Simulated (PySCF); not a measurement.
Isomers of C4H9N3Si.

All values: PBE0/pcSseg-1 (PySCF) at GFN2-xTB geometries, gas phase, one conformer each.

Task: Rank by the highest IAO charge on any atom, lowest value first.
A. `[CH3:1][SiH:2]([CH3:3])[n:4]1[cH:5][cH:6][n:7][n:8]1` with C1–Si2–N4–C5 -123°
B. `[CH3:1][NH:2][SiH2:3][n:4]1[cH:5][cH:6][n:7][cH:8]1` with C1–N2–Si3–N4 -53°, N2–Si3–N4–C5 147°
C. `[CH3:1][CH2:2][n:3]1[cH:4][c:5]([SiH3:6])[n:7][n:8]1` with C1–C2–N3–C4 -74°
D. `[CH2:1]=[N:2][Si@:3]([CH3:4])([NH2:5])[CH2:6][C:7]#[N:8]` with C1–N2–Si3–C4 -16°, N2–Si3–N5–H 84° and -51°, N2–Si3–C6–C7 -63°

Result: C (+0.620 e), B (+1.014 e), A (+1.049 e), D (+1.283 e).

Task: Rank by HOMO–LUMO gap, lowest first.
A. `[CH2:1]=[N:2][Si@:3]([CH3:4])([NH2:5])[CH2:6][C:7]#[N:8]` with C1–N2–Si3–C4 -16°, N2–Si3–N5–H 84° and -51°, N2–Si3–C6–C7 -63°
B. `[CH3:1][CH2:2][n:3]1[cH:4][c:5]([SiH3:6])[n:7][n:8]1` with C1–C2–N3–C4 -74°
C. `[CH3:1][NH:2][SiH2:3][n:4]1[cH:5][cH:6][n:7][cH:8]1` with C1–N2–Si3–N4 -53°, N2–Si3–N4–C5 147°

Result: A (6.09 eV), C (6.89 eV), B (7.34 eV).

Task: Rank by dipole moment, lowest first.
A. `[CH3:1][CH2:2][n:3]1[cH:4][c:5]([SiH3:6])[n:7][n:8]1` with C1–C2–N3–C4 -74°
B. `[CH2:1]=[N:2][Si@:3]([CH3:4])([NH2:5])[CH2:6][C:7]#[N:8]` with C1–N2–Si3–C4 -16°, N2–Si3–N5–H 84° and -51°, N2–Si3–C6–C7 -63°
C. `[CH3:1][NH:2][SiH2:3][n:4]1[cH:5][cH:6][n:7][cH:8]1` with C1–N2–Si3–N4 -53°, N2–Si3–N4–C5 147°

Result: B (4.26 D), C (4.41 D), A (4.65 D).

All values together:

| SMILES | μ (D) | HOMO (eV) | LUMO (eV) | lowest IAO charge (e) | highest IAO charge (e) | lowest Hirshfeld charge (e) | highest Hirshfeld charge (e) |
| --- | --- | --- | --- | --- | --- | --- | --- |
| C[SiH](C)n1ccnn1 | 4.16 | -7.49 | -0.08 | -0.728 (C) | +1.049 (Si) | -0.212 (C) | +0.437 (Si) |
| C=N[Si@](C)(N)CC#N | 4.26 | -7.03 | -0.95 | -0.845 (N) | +1.283 (Si) | -0.320 (N) | +0.459 (Si) |
| CN[SiH2]n1ccnc1 | 4.41 | -6.60 | 0.29 | -0.678 (N) | +1.014 (Si) | -0.239 (N) | +0.424 (Si) |
| CCn1cc([SiH3])nn1 | 4.65 | -7.50 | -0.16 | -0.425 (C) | +0.620 (Si) | -0.141 (N) | +0.314 (Si) |

Conformers: `[CH3:1][SiH:2]([CH3:3])[n:4]1[cH:5][cH:6][n:7][n:8]1` with C1–Si2–N4–C5 -123°; `[CH2:1]=[N:2][Si@:3]([CH3:4])([NH2:5])[CH2:6][C:7]#[N:8]` with C1–N2–Si3–C4 -16°, N2–Si3–N5–H 84° and -51°, N2–Si3–C6–C7 -63°; `[CH3:1][NH:2][SiH2:3][n:4]1[cH:5][cH:6][n:7][cH:8]1` with C1–N2–Si3–N4 -53°, N2–Si3–N4–C5 147°; `[CH3:1][CH2:2][n:3]1[cH:4][c:5]([SiH3:6])[n:7][n:8]1` with C1–C2–N3–C4 -74°.

Time and hardware: 4 timed runs behind this (PBE0/pcSseg-1 NMR shielding; inputs of 17 atoms) needed 21 to 78 s of wall time each, on one thread of Arm Neoverse V1 or Arm Neoverse V2 (where recorded). Some hosts were shared, so the times are rough.
